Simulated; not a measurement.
The structure below was handed to an optimiser as a first guess. SiGeBr2, start arrangement: one intended bridge.

```xyz
4

Si    -0.2528     0.0000    -1.9658
Ge    -0.2528     0.0000     0.3442
Br    -1.4528     0.0000     2.4323
Br     1.9585     0.0000    -0.8108
```
Charge 0, spin multiplicity 1.

What does the optimisation end at, by PBE0-D3(BJ)/def2-TZVP, restricted?

After 9 energy evaluations the energy has fallen by 0.71 eV and the network of the start is kept, and the end is planar, 4 bonds (1 Br with 1 neighbour, 1 Br with 2 neighbours, 1 Ge with 3 neighbours, 1 Si with 2 neighbours). The end point (Cs): first-order saddle, 55i cm⁻¹. The lowest imaginary mode moves mainly Si1, Ge2. The symmetry of the start probably held the run here.
Followed downhill from there, the structure relaxes by a further 1.37 eV and now the atoms rearrange to a network that is three-dimensional, 5 bonds (2 Br with 2 neighbours, 1 Ge with 3 neighbours, 1 Si with 3 neighbours). Newly counted as bonds: Si1–Br3 (4.48 → 2.47 Å). The end point (Cs): minimum.

Final geometry:
Distances (Å): Si1–Ge2 2.425, Si1–Br3 2.474, Si1–Br4 2.474, Ge2–Br3 2.575, Ge2–Br4 2.575; angles (°): Ge2–Si1–Br3 63.4, Ge2–Si1–Br4 63.4, Br3–Si1–Br4 87.8, Si1–Ge2–Br3 59.2, Si1–Ge2–Br4 59.2, Br3–Ge2–Br4 83.5, Si1–Br3–Ge2 57.4, Si1–Br4–Ge2 57.4.

Bonds are judged by distance (1.2 times the sum of covalent radii, 1.32 for bridging hydrogen, 1.5 where pieces are held stiffly; atoms across a flat four-ring of two O, N, S or halogen bridges, and doubly bridged s-block atoms, are not joined).

The first relaxation and Hessian took around 5 core-minutes (rough).
